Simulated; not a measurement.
**Molecular dynamics of CH₄BFO**

input.yaml

```yaml
crystal:
  periodic: [false, false, false]
  atoms:
    - { symbol: B, position_ang: [0.013117, -0.206049, -0.106697] }
    - { symbol: F, position_ang: [-0.04295, -0.517622, 1.212699] }
    - { symbol: C, position_ang: [1.396307, 0.020608, -0.815164] }
    - { symbol: H, position_ang: [2.029152, -0.881564, -0.732254] }
    - { symbol: H, position_ang: [1.28539, 0.270786, -1.881409] }
    - { symbol: H, position_ang: [1.958725, 0.833755, -0.321648] }
    - { symbol: O, position_ang: [-1.164887, -0.096923, -0.794766] }
    - { symbol: H, position_ang: [-1.921655, -0.26979, -0.198062] }
basis:
  gaussian: { orbitals: "6-31G*" }
hamiltonian:
  xc: pbe
md:
  timestep: 1.0
  n_steps: 150
  ensemble: nve
  temperature: 400.0
  initial_velocities: maxwell_boltzmann
  seed: 986996
```

Command:

```bash
$ dft run input.yaml --threads 1 --pin off --max-ram 2048MiB --backend cpu --events-out ev --progress --plain --runs-dir out
```

It starts from a relaxed structure.

Output, in part (one step line in 2, the closing report, with atoms numbered from 0):

```
md step     0: t =     0.00 fs  T =   400.0 K  F+E_penalty+E_count = -6538.07483258 eV  E_kin = 0.310224 eV  conserved = -6537.76460858 eV  (25 SCF iters)
md step     2: t =     2.00 fs  T =   332.5 K  F+E_penalty+E_count = -6538.02032270 eV  E_kin = 0.257860 eV  conserved = -6537.76246233 eV  (28 SCF iters)
md step     4: t =     4.00 fs  T =   243.1 K  F+E_penalty+E_count = -6537.95079477 eV  E_kin = 0.188534 eV  conserved = -6537.76226078 eV  (29 SCF iters)
md step     6: t =     6.00 fs  T =   175.6 K  F+E_penalty+E_count = -6537.89837069 eV  E_kin = 0.136190 eV  conserved = -6537.76218097 eV  (28 SCF iters)
md step     8: t =     8.00 fs  T =   140.4 K  F+E_penalty+E_count = -6537.87017700 eV  E_kin = 0.108904 eV  conserved = -6537.76127253 eV  (29 SCF iters)
md step    10: t =    10.00 fs  T =   178.7 K  F+E_penalty+E_count = -6537.90151847 eV  E_kin = 0.138607 eV  conserved = -6537.76291176 eV  (29 SCF iters)
md step    12: t =    12.00 fs  T =   186.6 K  F+E_penalty+E_count = -6537.90797393 eV  E_kin = 0.144693 eV  conserved = -6537.76328125 eV  (29 SCF iters)
md step    14: t =    14.00 fs  T =   140.4 K  F+E_penalty+E_count = -6537.87074023 eV  E_kin = 0.108906 eV  conserved = -6537.76183413 eV  (29 SCF iters)
md step    16: t =    16.00 fs  T =   115.7 K  F+E_penalty+E_count = -6537.85245561 eV  E_kin = 0.089743 eV  conserved = -6537.76271240 eV  (29 SCF iters)
md step    18: t =    18.00 fs  T =    90.5 K  F+E_penalty+E_count = -6537.83140818 eV  E_kin = 0.070191 eV  conserved = -6537.76121732 eV  (29 SCF iters)
md step    20: t =    20.00 fs  T =   141.7 K  F+E_penalty+E_count = -6537.87191972 eV  E_kin = 0.109885 eV  conserved = -6537.76203443 eV  (30 SCF iters)
md step    22: t =    22.00 fs  T =   215.9 K  F+E_penalty+E_count = -6537.93107054 eV  E_kin = 0.167457 eV  conserved = -6537.76361364 eV  (29 SCF iters)
md step    24: t =    24.00 fs  T =   227.2 K  F+E_penalty+E_count = -6537.93833786 eV  E_kin = 0.176221 eV  conserved = -6537.76211660 eV  (29 SCF iters)
md step    26: t =    26.00 fs  T =   240.7 K  F+E_penalty+E_count = -6537.94994649 eV  E_kin = 0.186678 eV  conserved = -6537.76326878 eV  (28 SCF iters)
md step    28: t =    28.00 fs  T =   210.2 K  F+E_penalty+E_count = -6537.92526996 eV  E_kin = 0.163004 eV  conserved = -6537.76226582 eV  (29 SCF iters)
md step    30: t =    30.00 fs  T =   191.6 K  F+E_penalty+E_count = -6537.90980041 eV  E_kin = 0.148616 eV  conserved = -6537.76118467 eV  (29 SCF iters)
md step    32: t =    32.00 fs  T =   249.9 K  F+E_penalty+E_count = -6537.95682174 eV  E_kin = 0.193792 eV  conserved = -6537.76302970 eV  (29 SCF iters)
md step    34: t =    34.00 fs  T =   281.9 K  F+E_penalty+E_count = -6537.98167686 eV  E_kin = 0.218649 eV  conserved = -6537.76302824 eV  (29 SCF iters)
md step    36: t =    36.00 fs  T =   272.7 K  F+E_penalty+E_count = -6537.97417956 eV  E_kin = 0.211493 eV  conserved = -6537.76268693 eV  (29 SCF iters)
md step    38: t =    38.00 fs  T =   234.5 K  F+E_penalty+E_count = -6537.94517749 eV  E_kin = 0.181857 eV  conserved = -6537.76332048 eV  (29 SCF iters)
md step    40: t =    40.00 fs  T =   147.5 K  F+E_penalty+E_count = -6537.87577826 eV  E_kin = 0.114399 eV  conserved = -6537.76137908 eV  (29 SCF iters)
md step    42: t =    42.00 fs  T =   126.5 K  F+E_penalty+E_count = -6537.85975580 eV  E_kin = 0.098125 eV  conserved = -6537.76163074 eV  (29 SCF iters)
md step    44: t =    44.00 fs  T =   161.7 K  F+E_penalty+E_count = -6537.88818790 eV  E_kin = 0.125436 eV  conserved = -6537.76275183 eV  (29 SCF iters)
md step    46: t =    46.00 fs  T =   194.5 K  F+E_penalty+E_count = -6537.91273496 eV  E_kin = 0.150872 eV  conserved = -6537.76186271 eV  (29 SCF iters)
md step    48: t =    48.00 fs  T =   241.9 K  F+E_penalty+E_count = -6537.95145068 eV  E_kin = 0.187646 eV  conserved = -6537.76380451 eV  (29 SCF iters)
md step    50: t =    50.00 fs  T =   211.9 K  F+E_penalty+E_count = -6537.92664951 eV  E_kin = 0.164306 eV  conserved = -6537.76234339 eV  (29 SCF iters)
md step    52: t =    52.00 fs  T =   182.3 K  F+E_penalty+E_count = -6537.90303708 eV  E_kin = 0.141354 eV  conserved = -6537.76168289 eV  (29 SCF iters)
md step    54: t =    54.00 fs  T =   198.8 K  F+E_penalty+E_count = -6537.91705079 eV  E_kin = 0.154213 eV  conserved = -6537.76283826 eV  (29 SCF iters)
md step    56: t =    56.00 fs  T =   205.4 K  F+E_penalty+E_count = -6537.92123926 eV  E_kin = 0.159292 eV  conserved = -6537.76194722 eV  (29 SCF iters)
md step    58: t =    58.00 fs  T =   231.4 K  F+E_penalty+E_count = -6537.94275750 eV  E_kin = 0.179465 eV  conserved = -6537.76329297 eV  (29 SCF iters)
md step    60: t =    60.00 fs  T =   209.5 K  F+E_penalty+E_count = -6537.92573728 eV  E_kin = 0.162492 eV  conserved = -6537.76324554 eV  (29 SCF iters)
md step    62: t =    62.00 fs  T =   141.1 K  F+E_penalty+E_count = -6537.87103813 eV  E_kin = 0.109435 eV  conserved = -6537.76160287 eV  (29 SCF iters)
md step    64: t =    64.00 fs  T =   126.8 K  F+E_penalty+E_count = -6537.86059353 eV  E_kin = 0.098352 eV  conserved = -6537.76224134 eV  (29 SCF iters)
md step    66: t =    66.00 fs  T =   137.5 K  F+E_penalty+E_count = -6537.86890072 eV  E_kin = 0.106633 eV  conserved = -6537.76226801 eV  (29 SCF iters)
md step    68: t =    68.00 fs  T =   177.8 K  F+E_penalty+E_count = -6537.89974448 eV  E_kin = 0.137925 eV  conserved = -6537.76181906 eV  (29 SCF iters)
md step    70: t =    70.00 fs  T =   251.6 K  F+E_penalty+E_count = -6537.95899856 eV  E_kin = 0.195154 eV  conserved = -6537.76384472 eV  (29 SCF iters)
md step    72: t =    72.00 fs  T =   246.9 K  F+E_penalty+E_count = -6537.95395465 eV  E_kin = 0.191484 eV  conserved = -6537.76247053 eV  (29 SCF iters)
md step    74: t =    74.00 fs  T =   227.2 K  F+E_penalty+E_count = -6537.93859575 eV  E_kin = 0.176224 eV  conserved = -6537.76237192 eV  (29 SCF iters)
md step    76: t =    76.00 fs  T =   206.4 K  F+E_penalty+E_count = -6537.92292728 eV  E_kin = 0.160076 eV  conserved = -6537.76285147 eV  (30 SCF iters)
md step    78: t =    78.00 fs  T =   180.4 K  F+E_penalty+E_count = -6537.90097269 eV  E_kin = 0.139912 eV  conserved = -6537.76106065 eV  (29 SCF iters)
md step    80: t =    80.00 fs  T =   232.7 K  F+E_penalty+E_count = -6537.94355058 eV  E_kin = 0.180501 eV  conserved = -6537.76304917 eV  (29 SCF iters)
md step    82: t =    82.00 fs  T =   262.9 K  F+E_penalty+E_count = -6537.96691398 eV  E_kin = 0.203917 eV  conserved = -6537.76299698 eV  (29 SCF iters)
md step    84: t =    84.00 fs  T =   252.9 K  F+E_penalty+E_count = -6537.95858233 eV  E_kin = 0.196138 eV  conserved = -6537.76244394 eV  (29 SCF iters)
md step    86: t =    86.00 fs  T =   236.6 K  F+E_penalty+E_count = -6537.94691943 eV  E_kin = 0.183476 eV  conserved = -6537.76344298 eV  (29 SCF iters)
md step    88: t =    88.00 fs  T =   165.9 K  F+E_penalty+E_count = -6537.89114724 eV  E_kin = 0.128685 eV  conserved = -6537.76246209 eV  (29 SCF iters)
md step    90: t =    90.00 fs  T =   107.0 K  F+E_penalty+E_count = -6537.84452425 eV  E_kin = 0.082964 eV  conserved = -6537.76156025 eV  (29 SCF iters)
md step    92: t =    92.00 fs  T =   110.4 K  F+E_penalty+E_count = -6537.84839639 eV  E_kin = 0.085586 eV  conserved = -6537.76281034 eV  (30 SCF iters)
md step    94: t =    94.00 fs  T =   113.2 K  F+E_penalty+E_count = -6537.84959863 eV  E_kin = 0.087768 eV  conserved = -6537.76183020 eV  (30 SCF iters)
md step    96: t =    96.00 fs  T =   154.7 K  F+E_penalty+E_count = -6537.88261759 eV  E_kin = 0.119992 eV  conserved = -6537.76262575 eV  (30 SCF iters)
md step    98: t =    98.00 fs  T =   185.4 K  F+E_penalty+E_count = -6537.90719865 eV  E_kin = 0.143824 eV  conserved = -6537.76337419 eV  (29 SCF iters)
md step   100: t =   100.00 fs  T =   174.0 K  F+E_penalty+E_count = -6537.89647117 eV  E_kin = 0.134982 eV  conserved = -6537.76148909 eV  (29 SCF iters)
md step   102: t =   102.00 fs  T =   211.3 K  F+E_penalty+E_count = -6537.92676956 eV  E_kin = 0.163854 eV  conserved = -6537.76291555 eV  (29 SCF iters)
md step   104: t =   104.00 fs  T =   238.7 K  F+E_penalty+E_count = -6537.94761861 eV  E_kin = 0.185162 eV  conserved = -6537.76245645 eV  (29 SCF iters)
md step   106: t =   106.00 fs  T =   265.9 K  F+E_penalty+E_count = -6537.96860979 eV  E_kin = 0.206189 eV  conserved = -6537.76242041 eV  (29 SCF iters)
md step   108: t =   108.00 fs  T =   289.4 K  F+E_penalty+E_count = -6537.98800612 eV  E_kin = 0.224450 eV  conserved = -6537.76355622 eV  (29 SCF iters)
md step   110: t =   110.00 fs  T =   247.8 K  F+E_penalty+E_count = -6537.95452807 eV  E_kin = 0.192189 eV  conserved = -6537.76233873 eV  (29 SCF iters)
md step   112: t =   112.00 fs  T =   217.1 K  F+E_penalty+E_count = -6537.93039229 eV  E_kin = 0.168401 eV  conserved = -6537.76199105 eV  (29 SCF iters)
md step   114: t =   114.00 fs  T =   217.3 K  F+E_penalty+E_count = -6537.93155864 eV  E_kin = 0.168516 eV  conserved = -6537.76304253 eV  (29 SCF iters)
md step   116: t =   116.00 fs  T =   197.2 K  F+E_penalty+E_count = -6537.91470324 eV  E_kin = 0.152908 eV  conserved = -6537.76179518 eV  (29 SCF iters)
md step   118: t =   118.00 fs  T =   217.0 K  F+E_penalty+E_count = -6537.93096034 eV  E_kin = 0.168275 eV  conserved = -6537.76268488 eV  (29 SCF iters)
md step   120: t =   120.00 fs  T =   221.6 K  F+E_penalty+E_count = -6537.93540134 eV  E_kin = 0.171881 eV  conserved = -6537.76352020 eV  (30 SCF iters)
md step   122: t =   122.00 fs  T =   168.4 K  F+E_penalty+E_count = -6537.89249253 eV  E_kin = 0.130627 eV  conserved = -6537.76186557 eV  (30 SCF iters)
md step   124: t =   124.00 fs  T =   134.9 K  F+E_penalty+E_count = -6537.86769582 eV  E_kin = 0.104644 eV  conserved = -6537.76305170 eV  (30 SCF iters)
md step   126: t =   126.00 fs  T =    84.4 K  F+E_penalty+E_count = -6537.82708019 eV  E_kin = 0.065443 eV  conserved = -6537.76163715 eV  (29 SCF iters)
md step   128: t =   128.00 fs  T =    89.5 K  F+E_penalty+E_count = -6537.83087228 eV  E_kin = 0.069382 eV  conserved = -6537.76149015 eV  (30 SCF iters)
md step   130: t =   130.00 fs  T =   160.6 K  F+E_penalty+E_count = -6537.88757647 eV  E_kin = 0.124534 eV  conserved = -6537.76304239 eV  (30 SCF iters)
md step   132: t =   132.00 fs  T =   209.6 K  F+E_penalty+E_count = -6537.92482693 eV  E_kin = 0.162561 eV  conserved = -6537.76226614 eV  (29 SCF iters)
md step   134: t =   134.00 fs  T =   255.9 K  F+E_penalty+E_count = -6537.96198808 eV  E_kin = 0.198477 eV  conserved = -6537.76351078 eV  (29 SCF iters)
md step   136: t =   136.00 fs  T =   236.1 K  F+E_penalty+E_count = -6537.94619152 eV  E_kin = 0.183125 eV  conserved = -6537.76306641 eV  (29 SCF iters)
md step   138: t =   138.00 fs  T =   176.8 K  F+E_penalty+E_count = -6537.89877723 eV  E_kin = 0.137111 eV  conserved = -6537.76166619 eV  (30 SCF iters)
md step   140: t =   140.00 fs  T =   167.6 K  F+E_penalty+E_count = -6537.89241468 eV  E_kin = 0.129982 eV  conserved = -6537.76243255 eV  (29 SCF iters)
md step   142: t =   142.00 fs  T =   175.0 K  F+E_penalty+E_count = -6537.89786539 eV  E_kin = 0.135689 eV  conserved = -6537.76217661 eV  (29 SCF iters)
md step   144: t =   144.00 fs  T =   212.4 K  F+E_penalty+E_count = -6537.92688613 eV  E_kin = 0.164739 eV  conserved = -6537.76214751 eV  (30 SCF iters)
md step   146: t =   146.00 fs  T =   261.7 K  F+E_penalty+E_count = -6537.96697479 eV  E_kin = 0.202988 eV  conserved = -6537.76398671 eV  (29 SCF iters)
md step   148: t =   148.00 fs  T =   225.5 K  F+E_penalty+E_count = -6537.93724532 eV  E_kin = 0.174915 eV  conserved = -6537.76233041 eV  (29 SCF iters)
md step   150: t =   150.00 fs  T =   191.5 K  F+E_penalty+E_count = -6537.91049257 eV  E_kin = 0.148503 eV  conserved = -6537.76199001 eV  (26 SCF iters)
Total energy: -6537.91051140 eV, -240.2637797391 hartree
Atom 0 at     0.051773    -0.175303    -0.107888 Å, force    -2.616266    -0.483108     0.764057 eV/Å
Atom 1 at    -0.058998    -0.504386     1.213564 Å, force     0.426983     0.263348    -0.179606 eV/Å
Atom 2 at     1.387371     0.034158    -0.804276 Å, force     1.392651    -0.935712    -1.411846 eV/Å
Atom 3 at     1.840284    -0.980669    -1.042229 Å, force    -0.357112     0.586896     0.292877 eV/Å
Atom 4 at     1.325740     0.518548    -1.797687 Å, force    -0.183175     0.093670     0.245073 eV/Å
Atom 5 at     2.156810     0.534784    -0.216761 Å, force     0.131881     0.271085     0.345478 eV/Å
Atom 6 at    -1.165196    -0.145149    -0.793409 Å, force     0.635787     0.523285    -0.116348 eV/Å
Atom 7 at    -1.971906    -0.094683    -0.231487 Å, force     0.569252    -0.319464     0.060315 eV/Å
Dipole moment:    -0.047674     0.063658    -0.000417 e Å
```

All steps were run. The conserved energy stayed within 0.47 meV per atom of its start (net change 0.33 meV per atom), so the integration is sound. Over the second half the temperature averaged 0.49 of the 400 K drawn at the start: a run that starts near a minimum puts about half its kinetic energy into the potential. A run of 0.15 ps of so small a system gives no equilibrium averages.

The same pairs are bonded in the first frame and the last. Pairs count as bonded within 1.25 times the sum of covalent radii (0.12 Å more for H–H).

Last frame:

```xyz
8
Properties=species:S:1:pos:R:3
B 0.052 -0.175 -0.108
F -0.059 -0.504 1.214
C 1.387 0.034 -0.804
H 1.840 -0.981 -1.042
H 1.326 0.518 -1.798
H 2.157 0.535 -0.217
O -1.165 -0.145 -0.793
H -1.972 -0.095 -0.232
```

Time of the run: 3.2 min on 1 thread of Arm Neoverse V2, with other jobs on the host, peak memory 0.1 GiB.
